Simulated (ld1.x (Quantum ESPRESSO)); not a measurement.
# Before and after: TM potential for actinium

| Property | Result |
| --- | --- |
| Element | actinium (Ac) |
| Generator | ld1.x (Quantum ESPRESSO) 7.5 |
| Type | norm-conserving Troullier–Martins (Kleinman–Bylander form) |
| Functional | revPBE |
| Relativity | scalar-relativistic |
| Frozen core | [Rn] |
| Valence charge | 3 |
| Reference configuration | 6d1 7s1.75 7p0.25 |
| Partial waves | 7p (bound): rc 3.95 bohr; 6d (bound): rc 3.35 bohr; 5f channel at 0.2 Ry: rc 3.75 bohr; 7s (bound): rc 3.95 bohr |
| Local potential | the s channel |
| Core correction | a·sin(br)/r model core inside 1.80 bohr |

Change: wave 6d (bound): rc 3.35 bohr becomes 6d (bound): rc 4.22 bohr.

Cutoffs: the cutoffs (Ry, on a coarse ladder) from which the occupation-weighted sum of valence levels, in a spherical-Bessel basis at the reference potential, stays within 10 and 1 mRy of its value at 400 Ry; they do not see the model core or the augmentation charge, which bear on the density cutoff. Errors are all-electron minus pseudo energies relative to the spin-unpolarised reference configuration.

Predict the effect on cutoff, ghosts and configuration errors.

Both files are so soft that the ladder of cutoffs tells neither apart; the errors of the 7 common tests hardly move; neither file shows a bound ghost.

```tsv
quantity	base	changed
cutoff, loose	8 Ry	8 Ry
cutoff, tight	8 Ry	8 Ry
bound ghosts	none	none
error for 6d1 7s2 7p0, meV [ΔE -0.69 eV]	-0.4	-0.4
error for 6d1 7s1 7p0, meV [ΔE 5.50 eV]	-8.0	-8.0
error for 6d1 7s0 7p0, meV [ΔE 16.63 eV]	-74	-75
error for 6d1.5 7s1.5 7p0, meV [ΔE 0.17 eV]	-11	-11
error for 6d2 7s1 7p0, meV [ΔE 1.04 eV]	-35	-34
error for 6d2 7s0 7p0, meV [ΔE 6.76 eV]	-62	-61
error for 6d1 7s0 7p1, meV [ΔE 9.02 eV]	-25	-26
```

Of two timed runs behind this, the shorter needed 2.1 s of wall time and the longer 2.2 s, on one thread (processor not recorded).
